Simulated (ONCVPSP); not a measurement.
**Configuration tests for tantalum (Ta) (ONCV)**

ONCVPSP 4.0.1 input, shortened (lines: element, Z, core and valence counts, functional; n l f; lmax; l rc ep ncon nbas qcut; lloc lpopt rc5 dvloc0; l nproj debl; icmod fcfact rcfact), PBE, scalar-relativistic:

```
  Ta 73.00   11    3        4      upf
    1    0    2.00
    2    0    2.00
    2    1    6.00
    3    0    2.00
    3    1    6.00
    3    2   10.00
    4    0    2.00
    4    1    6.00
    4    2   10.00
    4    3   14.00
    5    0    2.00
    5    1    6.00
    5    2    3.00
    6    0    2.00
    2
    0    2.95    0.00    3    8    2.40
    1    2.05    0.00    4    7    6.20
    2    2.35    0.00    3    8    5.50
    4    5    1.55    0.00
    0    2    3.50
    1    3    1.60
    2    3    2.40
    2    0.35    0.65
```

Energies are relative to the spin-unpolarised reference configuration 5p6 5d3 6s2; without spin polarisation the order of configurations can differ from experiment. Not all tests gave a result: 1 of 4 tests not solved or not reliable.

```json
{"valence configuration": "5p6 5d3 6s1", "charge": "+1", "ΔE all-electron (eV)": "8.468", "error AE − PS (meV)": "-5.0"}
{"valence configuration": "5p6 5d3 6s0", "charge": "+2", "ΔE all-electron (eV)": "23.440", "error AE − PS (meV)": "-28"}
{"valence configuration": "5p6 5d3 6s0 6p2", "charge": "0", "ΔE all-electron (eV)": "8.595", "error AE − PS (meV)": "-33"}
```

Levels in the configuration 5p6 5d3 6s0 6p2:

| level | all-electron (eV) | pseudo (eV) |
| --- | --- | --- |
| 5p | -42.326 | -42.210 |
| 5d | -6.049 | -6.056 |
| 6p | -2.696 | -2.695 |

Note: no bound ghost flagged; GHOST(+) flagged for s at 11.4 eV, s at 117.5 eV.

The ONCVPSP run behind this took 5.2 s (wall time) on one thread (processor not recorded).
